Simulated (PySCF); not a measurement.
PySCF input for C3H7NOSi, SMILES N#CCCO[SiH3], PBE/def2-TZVP. Geometry: r2SCAN-D4/def2-SVP. The values are those of a single conformer.

```python
import numpy as np
from pyscf import gto, scf, dft, lo
from pyscf.data import radii
from pyscf.prop.polarizability import rks as pol

mol = gto.M(
    atom='''
    N    -0.54499907   -3.63232470    0.00000000
    C     0.02667850   -2.61997536   -0.00000000
    C     0.70661040   -1.33263272   -0.00000000
    C    -0.27281508   -0.15619735   -0.00000000
    O     0.48961272    1.02612256   -0.00000000
    Si   -0.18650119    2.55773772   -0.00000000
    H     1.35858177   -1.26017264   -0.88652806
    H     1.35858178   -1.26017264    0.88652806
    H    -0.92579129   -0.21799884    0.89280640
    H    -0.92579130   -0.21799884   -0.89280639
    H    -1.03648837    2.75466774    1.21444608
    H    -1.03648838    2.75466774   -1.21444607
    H     0.95366135    3.50880436   -0.00000000
    ''',
    basis='def2-TZVP',
    charge=0,
    spin=0,
    symmetry=True,
    max_memory=1600,
    verbose=4,
)
mf = dft.RKS(mol, xc='pbe').density_fit(auxbasis='def2-universal-jkfit')
mf.grids.level = 3
mf.conv_tol = 1e-10
mf.max_cycle = 100
mf.kernel()
mf.analyze()

# [left out here: the lines that compute and print the populations, bond orders and multipoles]
```

Program output:

```
PySCF version 2.14.0

[INPUT] verbose = 4
[INPUT] num. atoms = 13
[INPUT] num. electrons = 54
[INPUT] charge = 0
[INPUT] spin (= nelec alpha-beta = 2S) = 0
[INPUT] symmetry True subgroup None
[INPUT] Mole.unit = angstrom
[INPUT] Symbol           X                Y                Z      unit          X                Y                Z       unit  Magmom
[INPUT]  1 N     -0.544999070000  -3.632324700000   0.000000000000 AA   -1.029898980443  -6.864098878493   0.000000000000 Bohr   0.0
[INPUT]  2 C      0.026678500000  -2.619975360000   0.000000000000 AA    0.050415058414  -4.951035883509   0.000000000000 Bohr   0.0
[INPUT]  3 C      0.706610400000  -1.332632720000   0.000000000000 AA    1.335300132769  -2.518310865434   0.000000000000 Bohr   0.0
[INPUT]  4 C     -0.272815080000  -0.156197350000   0.000000000000 AA   -0.515545783851  -0.295170212883   0.000000000000 Bohr   0.0
[INPUT]  5 O      0.489612720000   1.026122560000   0.000000000000 AA    0.925233947903   1.939090608638   0.000000000000 Bohr   0.0
[INPUT]  6 Si    -0.186501190000   2.557737720000   0.000000000000 AA   -0.352436171005   4.833423789269   0.000000000000 Bohr   0.0
[INPUT]  7 H      1.358581770000  -1.260172640000  -0.886528060000 AA    2.567347463127  -2.381381159270  -1.675295235142 Bohr   0.0
[INPUT]  8 H      1.358581780000  -1.260172640000   0.886528060000 AA    2.567347482024  -2.381381159270   1.675295235142 Bohr   0.0
[INPUT]  9 H     -0.925791290000  -0.217998840000   0.892806400000 AA   -1.749491986608  -0.411958103073   1.687159578259 Bohr   0.0
[INPUT] 10 H     -0.925791300000  -0.217998840000  -0.892806390000 AA   -1.749492005505  -0.411958103073  -1.687159559362 Bohr   0.0
[INPUT] 11 H     -1.036488370000   2.754667740000   1.214446080000 AA   -1.958679150597   5.205567592775   2.294970484252 Bohr   0.0
[INPUT] 12 H     -1.036488380000   2.754667740000  -1.214446070000 AA   -1.958679169494   5.205567592775  -2.294970465354 Bohr   0.0
[INPUT] 13 H      0.953661350000   3.508804360000   0.000000000000 AA    1.802158767083   6.630679265080   0.000000000000 Bohr   0.0

nuclear repulsion = 263.296061052818
point group symmetry = Cs
symmetry origin: [ 3.14954354e-09 -1.39979718e-09  6.99898567e-10]
symmetry axis x: [ 1.00000000e+00 -7.97635674e-10  1.00355739e-09]
symmetry axis y: [-7.97635673e-10 -1.00000000e+00 -9.43002681e-11]
symmetry axis z: [-1.00355739e-09 -9.43002745e-11  1.00000000e+00]
num. orbitals of irrep A' = 153
num. orbitals of irrep A" = 81
number of shells = 96
number of NR pGTOs = 349
number of NR cGTOs = 234
basis = def2-TZVP
ecp = {}


[settings echo left out]
init E= -537.988650416601
HOMO (A") = -0.333968479787204  LUMO (A') = -0.0670410254121745  gap/eV = 7.26347
cycle= 1 E= -537.517225001404  delta_E= 0.471  |g|= 0.851  |ddm|= 2.77
HOMO (A") = -0.117467337413482  LUMO (A') = -0.0206372827273895  gap/eV = 2.63488
cycle= 2 E= -536.734344580288  delta_E= 0.783  |g|= 2.11  |ddm|= 5.49
HOMO (A") = -0.263481075931787  LUMO (A') = -0.0323613319236429  gap/eV = 6.28909
cycle= 3 E= -537.633850870497  delta_E= -0.9  |g|= 0.299  |ddm|= 4.79
HOMO (A") = -0.272074339920191  LUMO (A') = -0.038585118681896  gap/eV = 6.35357
cycle= 4 E= -537.641908566351  delta_E= -0.00806  |g|= 0.238  |ddm|= 0.269
HOMO (A") = -0.259872760196103  LUMO (A') = -0.0376659936795027  gap/eV = 6.04655
cycle= 5 E= -537.653086501989  delta_E= -0.0112  |g|= 0.0739  |ddm|= 0.232
HOMO (A") = -0.262836668990212  LUMO (A') = -0.0383973224775623  gap/eV = 6.10731
cycle= 6 E= -537.65426770607  delta_E= -0.00118  |g|= 0.0115  |ddm|= 0.0905
HOMO (A") = -0.262555338151334  LUMO (A') = -0.0376801203625047  gap/eV = 6.11917
cycle= 7 E= -537.654298205965  delta_E= -3.05e-05  |g|= 0.00333  |ddm|= 0.0109
HOMO (A") = -0.262645527336328  LUMO (A') = -0.0376870719118884  gap/eV = 6.12143
cycle= 8 E= -537.654300650336  delta_E= -2.44e-06  |g|= 0.000743  |ddm|= 0.00331
HOMO (A") = -0.262700643032155  LUMO (A') = -0.0377236749366768  gap/eV = 6.12194
cycle= 9 E= -537.654300782621  delta_E= -1.32e-07  |g|= 0.000154  |ddm|= 0.00113
HOMO (A") = -0.26269268643572  LUMO (A') = -0.037716625741412  gap/eV = 6.12191
cycle= 10 E= -537.654300787323  delta_E= -4.7e-09  |g|= 7.2e-05  |ddm|= 0.000156
HOMO (A") = -0.262698758049597  LUMO (A') = -0.0377181020746531  gap/eV = 6.12204
cycle= 11 E= -537.654300788409  delta_E= -1.09e-09  |g|= 2.35e-05  |ddm|= 8.23e-05
HOMO (A") = -0.26269784320618  LUMO (A') = -0.037718381308011  gap/eV = 6.12200
cycle= 12 E= -537.654300788534  delta_E= -1.25e-10  |g|= 3.79e-06  |ddm|= 2.29e-05
HOMO (A") = -0.262697186522582  LUMO (A') = -0.037717924962713  gap/eV = 6.12200
cycle= 13 E= -537.654300788534  delta_E= -5.68e-13  |g|= 1.43e-06  |ddm|= 6.94e-06
HOMO (A") = -0.262697401908692  LUMO (A') = -0.0377181453455026  gap/eV = 6.12200
Extra cycle  E= -537.654300788533  delta_E= 1.25e-12  |g|= 3.68e-06  |ddm|= 3.33e-06
converged SCF energy = -537.654300788533
**** SCF Summaries ****
Total Energy =                        -537.654300788533078
[...]
pop of  2 C 3py           0.00469
pop of  2 C 3pz           0.00257
pop of  2 C 4px           0.00078
pop of  2 C 4py           0.00154
pop of  2 C 4pz           0.00057
pop of  2 C 3dxy          0.00154
pop of  2 C 3dyz          0.00014
pop of  2 C 3dz^2         0.00137
pop of  2 C 3dxz          0.00119
pop of  2 C 3dx2-y2       0.00044
pop of  2 C 4dxy          0.00011
pop of  2 C 4dyz          0.00015
pop of  2 C 4dz^2         0.00012
pop of  2 C 4dxz          0.00030
pop of  2 C 4dx2-y2       0.00039
pop of  2 C 4f-3          0.00015
pop of  2 C 4f-2          0.00004
pop of  2 C 4f-1          0.00006
pop of  2 C 4f+0          0.00005
pop of  2 C 4f+1          0.00125
pop of  2 C 4f+2          0.00016
pop of  2 C 4f+3          0.00063
pop of  3 C 1s            1.99986
pop of  3 C 2s            0.99810
pop of  3 C 3s            0.00291
pop of  3 C 4s            0.00078
pop of  3 C 5s            0.00008
pop of  3 C 2px           0.99203
pop of  3 C 2py           0.82472
pop of  3 C 2pz           1.14502
pop of  3 C 3px           0.00461
pop of  3 C 3py           0.00334
pop of  3 C 3pz           0.00353
pop of  3 C 4px           0.00058
pop of  3 C 4py           0.00077
pop of  3 C 4pz           0.00037
pop of  3 C 3dxy          0.00213
pop of  3 C 3dyz          0.00244
pop of  3 C 3dz^2         0.00143
pop of  3 C 3dxz          0.00187
pop of  3 C 3dx2-y2       0.00161
pop of  3 C 4dxy          0.00029
pop of  3 C 4dyz          0.00009
pop of  3 C 4dz^2         0.00009
pop of  3 C 4dxz          0.00023
pop of  3 C 4dx2-y2       0.00029
pop of  3 C 4f-3          0.00009
pop of  3 C 4f-2          0.00003
pop of  3 C 4f-1          0.00011
pop of  3 C 4f+0          0.00004
pop of  3 C 4f+1          0.00113
pop of  3 C 4f+2          0.00007
pop of  3 C 4f+3          0.00045
pop of  4 O 1s            1.99993
pop of  4 O 2s            1.62185
pop of  4 O 3s            0.00303
pop of  4 O 4s            0.00081
pop of  4 O 5s            0.00008
pop of  4 O 2px           1.69937
pop of  4 O 2py           1.37656
pop of  4 O 2pz           1.85548
pop of  4 O 3px           0.00442
pop of  4 O 3py           0.00256
pop of  4 O 3pz           0.00660
pop of  4 O 4px           0.00048
pop of  4 O 4py           0.00075
pop of  4 O 4pz           0.00028
pop of  4 O 3dxy          0.00341
pop of  4 O 3dyz          0.00026
pop of  4 O 3dz^2         0.00219
pop of  4 O 3dxz          0.00161
pop of  4 O 3dx2-y2       0.00165
pop of  4 O 4dxy          0.00033
pop of  4 O 4dyz          0.00014
pop of  4 O 4dz^2         0.00030
pop of  4 O 4dxz          0.00013
pop of  4 O 4dx2-y2       0.00017
pop of  4 O 4f-3          0.00013
pop of  4 O 4f-2          0.00000
pop of  4 O 4f-1          0.00024
pop of  4 O 4f+0          0.00017
pop of  4 O 4f+1          0.00010
pop of  4 O 4f+2          0.00009
pop of  4 O 4f+3          0.00030
pop of  5 Si 1s           1.99998
pop of  5 Si 2s           1.99956
pop of  5 Si 3s           1.05664
pop of  5 Si 4s           0.00535
pop of  5 Si 5s           0.00034
pop of  5 Si 2px          1.99979
pop of  5 Si 2py          1.99978
pop of  5 Si 2pz          1.99979
pop of  5 Si 3px          0.79783
pop of  5 Si 3py          0.51861
pop of  5 Si 3pz          0.85590
pop of  5 Si 4px          0.01124
pop of  5 Si 4py          0.00980
pop of  5 Si 4pz          0.01047
pop of  5 Si 5px          0.00079
pop of  5 Si 5py          0.00144
pop of  5 Si 5pz          0.00051
pop of  5 Si 6px          0.00009
pop of  5 Si 6py          0.00016
pop of  5 Si 6pz          0.00007
pop of  5 Si 3dxy         0.00975
pop of  5 Si 3dyz         0.01146
pop of  5 Si 3dz^2        0.00462
pop of  5 Si 3dxz         0.00972
pop of  5 Si 3dx2-y2      0.00667
pop of  5 Si 4dxy         0.00266
pop of  5 Si 4dyz         0.00073
pop of  5 Si 4dz^2        0.00167
pop of  5 Si 4dxz         0.00220
pop of  5 Si 4dx2-y2      0.00127
pop of  5 Si 4f-3         0.00047
pop of  5 Si 4f-2         0.00031
pop of  5 Si 4f-1         0.00024
pop of  5 Si 4f+0         0.00009
pop of  5 Si 4f+1         0.00109
pop of  5 Si 4f+2         0.00009
pop of  5 Si 4f+3         0.00041
pop of  6 H 1s            0.83445
pop of  6 H 2s            0.00538
pop of  6 H 3s            0.00297
pop of  6 H 2px           0.00029
pop of  6 H 2py           0.00011
pop of  6 H 2pz           0.00037
pop of  7 H 1s            0.83445
pop of  7 H 2s            0.00538
pop of  7 H 3s            0.00297
pop of  7 H 2px           0.00029
pop of  7 H 2py           0.00011
pop of  7 H 2pz           0.00037
pop of  8 H 1s            0.88326
pop of  8 H 2s            0.00432
pop of  8 H 3s            0.00287
pop of  8 H 2px           0.00033
pop of  8 H 2py           0.00024
pop of  8 H 2pz           0.00057
pop of  9 H 1s            0.88326
pop of  9 H 2s            0.00432
pop of  9 H 3s            0.00287
pop of  9 H 2px           0.00033
pop of  9 H 2py           0.00024
pop of  9 H 2pz           0.00057
pop of  10 H 1s           1.09380
pop of  10 H 2s           0.00361
pop of  10 H 3s           0.00117
pop of  10 H 2px          0.00122
pop of  10 H 2py          0.00018
pop of  10 H 2pz          0.00274
pop of  11 H 1s           1.09380
pop of  11 H 2s           0.00361
pop of  11 H 3s           0.00117
pop of  11 H 2px          0.00122
pop of  11 H 2py          0.00018
pop of  11 H 2pz          0.00274
pop of  12 H 1s           1.06920
pop of  12 H 2s           0.00388
pop of  12 H 3s           0.00051
pop of  12 H 2px          0.00246
pop of  12 H 2py          0.00148
pop of  12 H 2pz          0.00002
 [note: PySCF takes these on meta-Lowdin orbitals]
 ** Mulliken atomic charges  **
charge of    0N =     -0.21774
charge of    1C =      0.09567
charge of    2C =     -0.23045
charge of    3C =      0.01090
charge of    4O =     -0.58341
charge of    5Si =      0.67839
charge of    6H =      0.15643
charge of    7H =      0.15643
charge of    8H =      0.10841
charge of    9H =      0.10841
charge of   10H =     -0.10274
charge of   11H =     -0.10274
charge of   12H =     -0.07755
Dipole moment(X, Y, Z, Debye):  0.93054,  3.34298,  0.00000
Mulliken charges [ 0.0456 -0.3043 -0.0513 -0.077  -0.2951  0.2578  0.1411  0.1411  0.112
  0.112  -0.0324 -0.0324 -0.0171] spin [0. 0. 0. 0. 0. 0. 0. 0. 0. 0. 0. 0. 0.]
lowdin charges [ 0.0646 -0.209  -0.2452 -0.3334  0.0813  0.1573  0.1696  0.1696  0.1311
  0.1311 -0.0415 -0.0415 -0.0337] spin [0. 0. 0. 0. 0. 0. 0. 0. 0. 0. 0. 0. 0.]
meta_lowdin charges [-0.2177  0.0957 -0.2304  0.0109 -0.5834  0.6784  0.1564  0.1564  0.1084
  0.1084 -0.1027 -0.1027 -0.0775] spin [0. 0. 0. 0. 0. 0. 0. 0. 0. 0. 0. 0. 0.]
IAO charges [-0.2404  0.1311 -0.306  -0.0461 -0.6156  0.8086  0.1883  0.1883  0.1365
  0.1365 -0.1363 -0.1363 -0.1086] spin [0. 0. 0. 0. 0. 0. 0. 0. 0. 0. 0. 0. 0.]
bond order N1-C2: Mayer 3.121, Wiberg (Lowdin) 3.320
bond order N1-C3: Mayer 0.022, Wiberg (Lowdin) 0.243
bond order C2-C3: Mayer 0.984, Wiberg (Lowdin) 1.319
bond order C2-C4: Mayer 0.025, Wiberg (Lowdin) 0.178
bond order C3-C4: Mayer 0.993, Wiberg (Lowdin) 1.202
bond order C3-O5: Mayer -0.039, Wiberg (Lowdin) 0.132
bond order C4-O5: Mayer 1.013, Wiberg (Lowdin) 1.505
bond order C4-Si6: Mayer 0.051, Wiberg (Lowdin) 0.208
bond order O5-Si6: Mayer 1.154, Wiberg (Lowdin) 1.552
bond order C3-H7: Mayer 0.920, Wiberg (Lowdin) 0.807
bond order C3-H8: Mayer 0.920, Wiberg (Lowdin) 0.807
bond order C4-H9: Mayer 0.944, Wiberg (Lowdin) 0.867
bond order C4-H10: Mayer 0.944, Wiberg (Lowdin) 0.867
bond order Si6-H11: Mayer 0.930, Wiberg (Lowdin) 0.963
bond order Si6-H12: Mayer 0.930, Wiberg (Lowdin) 0.963
bond order Si6-H13: Mayer 0.948, Wiberg (Lowdin) 0.967
dipole / D [0.9305 3.343  0.    ] traceless quadrupole (Buckingham) / D A [[  7.3202  -8.5952   0.    ]
 [ -8.5952 -16.0783  -0.    ]
 [  0.      -0.       8.7581]]
ESP charges [-0.4529  0.3502 -0.3324  0.2775 -0.3506  0.2715  0.1552  0.1552  0.0272
  0.0272 -0.0536 -0.0536 -0.0208]
Isotropic polarizability 71.4487927794
Polarizability anisotropy 33.1540524682
 [note: in bohr^3; PySCF takes this from the diagonal elements only, leaving out xy = 6.12, so the rotationally invariant anisotropy is somewhat larger]
```

The run converged.
